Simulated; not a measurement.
What each rung costs, and what it gives

Saddle point of C3H10Si, closed shell (C₃H₁₀Si (CC[SiH2]C) → CH₄Si ([CH2][SiH2]) + C₂H₆ (CC); bonds formed: C2–H5; bonds broken: Si1–C2, C4–H5), PBE0-D4/def2-TZVP structure:

```xyz
14
angstrom
Si -0.6952 0.8248 0.9371
C 0.9398 -0.3843 0.1941
C 1.2253 -0.2251 -1.2870
C -2.0340 -0.1525 0.3767
H -0.3778 -0.6449 0.2736
H -0.3653 0.7700 2.3826
H -0.1367 2.0641 0.3144
H 1.5502 0.2900 0.8119
H 1.1648 -1.3881 0.5704
H 0.5599 -0.8586 -1.8802
H 1.0706 0.8077 -1.6095
H 2.2524 -0.4986 -1.5368
H -2.4093 -0.0471 -0.6366
H -2.7446 -0.5572 1.0893
```

Barriers are electronic and count from the start structure reached by relaxing down the imaginary mode.

Basis: as named in each row; cores frozen in the correlated methods. B3LYP uses VWN-RPA correlation. Extrapolation: Hartree–Fock as exp(−7.88 √X), correlation as X^−2.97.

Times are rough, for one single point on 4 threads of a shared host (Arm Neoverse V2).

The estimate by CCSD(T) at an estimated basis limit (MP2 extrapolated from triple and quadruple zeta, plus CCSD(T) − MP2 in triple zeta) is 397.0 kJ/mol.

```csv
method,basis,time (s),barrier (kJ/mol),method less estimate
HF,STO-3G,under 1,816.9,419.9
PBE-D4,STO-3G,under 1,622.4,225.4
SPW92,def2-SVP,under 1,356.4,-40.6
B3LYP-D4,6-31G,under 1,454.8,57.8
PBE-D4,def2-SVP,under 1,371.9,-25.1
PBE0-D4,def2-SVP,under 1,397.7,0.7
SPW92,def2-TZVPP,1,343.6,-53.4
PBE-D4,def2-TZVPP,2,359.6,-37.4
BLYP-D4,def2-TZVPP,2,371.6,-25.4
BHLYP-D4,def2-TZVPP,3,419.2,22.2
B3LYP-D4,def2-TZVPP,3,390.8,-6.2
PBE0-D4,def2-TZVPP,3,384.1,-12.9
CAM-B3LYP-D4,def2-TZVPP,3,402.9,5.9
wB97M-V,def2-SVP,4,409.4,12.4
r2SCAN-D4,def2-TZVPP,4,377.5,-19.5
CCSD(T),def2-SVP,5,428.1,31.1
r2SCAN0-D4,def2-TZVPP,5,393.9,-3.1
B2PLYP,def2-TZVPP,6,396.6,-0.3
PBE-QIDH,def2-TZVPP,6,400.5,3.5
RPA on PBE,def2-TZVPP,6,398.5,1.5
wB97X-V,def2-TZVPP,8,406.0,9.1
B97M-V,def2-TZVPP,8,386.4,-10.6
wB97M-V,def2-TZVPP,9,396.8,-0.2
MP2,def2-QZVPP,35,392.4,-4.6
CCSD(T),def2-TZVPP,160,401.5,4.5
```

All methods are single points on the PBE0-D4 structures.

The T1 diagnostic stays at or below 0.012. The restricted Hartree–Fock reference is unstable towards an unrestricted one at one or more of these structures.

Labels in which every atom is bracketed show which atoms are joined, not bond orders.
